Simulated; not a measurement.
Neutral nobelium, 102 electrons, occupied as [Rn] 5f13 6d1 7s2 (not the ground configuration). Method: scalar-relativistic Kohn-Sham, PBEsol, spin-unpolarised, spherical densities, point nucleus; computed with a radial shooting solver on a logarithmic mesh with Libxc functionals.

Normalised radial functions P(r) = r R(r), r in bohr:

r,5d
0.001286,0.0001
0.002078,0.0003
0.003386,0.0012
0.005471,0.0040
0.008842,0.0134
0.01429,0.0429
0.02309,0.1241
0.03732,0.3011
0.06031,0.5322
0.09825,0.4601
0.1588,-0.3078
0.2566,-0.7676
0.4147,0.4677
0.6702,1.3910
1.083,0.6619
1.75,0.0894
2.851,0.0024
4.608,0.0000
7.447,0.0000
12.03,0.0000

5d: eigenvalue -152.62 eV, 2 radial nodes at r = 0.136, 0.362 bohr, <r> = 0.715 bohr, 90 % of the charge inside 1.04 bohr.

Time and hardware: the run behind this took 0.22 s on one thread (processor not recorded).
